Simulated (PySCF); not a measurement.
## NMR parameters of trans-Zr(NCMe)2Cl4

trans-Zr(NCMe)2Cl4, C4H6Cl4N2Zr, point group C1.

Geometry (Å), atoms numbered from 1 in this order:
```xyz
17

Zr   -0.067    0.007    0.002
N    -0.052    0.060    2.305
C    -0.009    0.117    3.454
C     0.050    0.205    4.894
H     1.100    0.286    5.212
H    -0.398   -0.692    5.344
H    -0.497    1.098    5.231
N    -0.050   -0.070   -2.299
C    -0.019   -0.129   -3.448
C     0.035   -0.212   -4.889
H    -0.706    0.471   -5.329
H    -0.190   -1.241   -5.204
H     1.041    0.063   -5.237
Cl    2.296   -0.297   -0.328
Cl   -2.424    0.304   -0.355
Cl    0.232    2.373    0.310
Cl   -0.369   -2.346    0.394
```

GIAO calculations in PySCF on the PBE0-D3(BJ)/def2-SVP structure: isolated species, scalar relativity only through the core potential, equivalent atoms averaged; basis pcSseg-1 (def2-TZVP on Zr).

Task: Give the isotropic shieldings (ppm) with PBE0, wB97X-D.

Result: 
| atoms | environment | PBE0 | wB97X-D |
| --- | --- | --- | --- |
| Cl14/Cl15/Cl16/Cl17 | chlorine bonded to Zr | 442 | 484 |
| N2/N8 | nitrogen bonded to C, Zr | 11.9 | 14.2 |
| C3/C9 | carbon bonded to C, N | 54.2 | 53.8 |
| C4/C10 | carbon bonded to C, 3 H | 182.8 | 182.3 |
| H5/H6/H7/H11/H12/H13 | hydrogen on a carbon bonded to C | 29.00 | 29.12 |
| HOMO–LUMO gap (eV) | – | 5.21 | 8.74 |

Task: And the chemical shifts, against references computed in the same way?

Result: 
```
               atoms  nucleus, reference   PBE0  wB97X-D
 Cl14/Cl15/Cl16/Cl17      $^{35}$Cl, HCl    502      455
               N2/N8       $^{15}$N, NH3  253.8    249.8
               C3/C9       $^{13}$C, TMS  130.2    130.8
              C4/C10       $^{13}$C, TMS    1.6      2.2
H5/H6/H7/H11/H12/H13        $^{1}$H, TMS   2.27     2.25
```

Task: Which part of the shielding of Cl14/Cl15/Cl16/Cl17 depends on the functional?

Result: Diamagnetic: PBE0 1151, wB97X-D 1151 ppm; paramagnetic: PBE0 -709, wB97X-D -667 ppm. The diamagnetic part, set mainly by inner electrons, hardly moves; the paramagnetic part goes with low-lying magnetically allowed excitations and carries the spread.

Zr is described by an effective core potential, so it has no shielding of its own here; spin–orbit effects on the atoms bonded to it, which can be large, are absent, and the values of these neighbours are rough. Experimental scales use liquid or dissolved standards, which lie at an offset from isolated NH3 (liquid NH3: subtract about 20 ppm). Unscaled 15N shifts of sp2 nitrogen come out 20 to 40 ppm too high even then.

Wall-clock times with 17 atoms in the input: PBE0/pcSseg-1 Zr:def2-TZVP NMR shielding, 1.8 min; wB97X-D/pcSseg-1 Zr:def2-TZVP NMR shielding, 1.9 min. They ran on one thread of Arm Neoverse V2. This isn't a like-for-like benchmark. The hosts were shared with other jobs, which can slow a run.
